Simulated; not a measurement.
All-electron atom: Pu22+ in [Xe] 4f14 5d4.

Method: Dirac Kohn-Sham, LB94 model potential, spin-unpolarised, spherical densities, finite nucleus; open shells fill j = l - 1/2 first; Fermi nuclear charge, rms radius 5.8948 fm; computed with a radial shooting solver on a logarithmic mesh with Libxc functionals.

Energy parts (eV):
kinetic: 996555.44
electron-nucleus: -2047168.81
Hartree: 260988.72
(The LB94 potential has no energy functional, so no total or exchange-correlation energy is given.)

Orbitals (lengths in bohr, moments of r in powers of bohr; r(max) is where P^2 peaks; r(90%) holds 90 % of the orbital's charge):
orbital,occ.,eigenvalue (eV),<1/r>,r(max),r(90%)
1s1/2,2,-122765.2,127.4,0.007811,0.0245
2s1/2,2,-23567.00,32.39,0.04694,0.0865
2p1/2,2,-22805.22,32.44,0.03323,0.0747
2p3/2,4,-18513.24,23.41,0.04246,0.0887
3s1/2,2,-6384.243,11.76,0.1326,0.210
3p1/2,2,-6027.567,11.70,0.1225,0.202
3p3/2,4,-5032.796,9.308,0.1407,0.228
3d3/2,4,-4457.079,9.216,0.1079,0.204
3d5/2,6,-4257.250,8.744,0.1128,0.211
4s1/2,2,-2022.120,5.049,0.2946,0.441
4p1/2,2,-1858.767,4.954,0.2900,0.443
4p3/2,4,-1596.009,4.129,0.3251,0.494
4d3/2,4,-1332.341,3.964,0.3123,0.499
4d5/2,6,-1283.943,3.798,0.3223,0.513
4f5/2,6,-937.8627,3.560,0.2712,0.512
4f7/2,8,-924.7547,3.498,0.2756,0.519
5s1/2,2,-822.6551,2.361,0.5978,0.865
5p1/2,2,-755.3068,2.271,0.6104,0.894
5p3/2,4,-682.0809,1.974,0.6759,0.980
5d3/2,4,-578.0179,1.820,0.7102,1.05
5d5/2,0,-565.4364,1.764,0.7289,1.08

The highest occupied level is 5d3/2 at -578.02 eV. For comparison, the ionisation energy in NIST's Atomic Spectra Database is 575 eV (theoretical). In exact Kohn-Sham theory the highest level is minus the ionisation energy; the functional's error, spin-orbit coupling or QED terms that a run lacks, the filling of open shells and the uncertainty of a tabulated value can all part the two. The density falls to 0.001 e/bohr^3 at r = 1.68 bohr. Summed over all electrons, <r^2> = 10.96 bohr^2, which gives a Langevin (diamagnetic) susceptibility term of -8.68 x 10^-6 cm^3/mol.

Beside tabulated values, note that spin-unpolarised runs miss the spin-polarisation part of the exchange energy of open shells.

Cost: the calculation behind this took 0.16 s on one thread (processor not recorded).
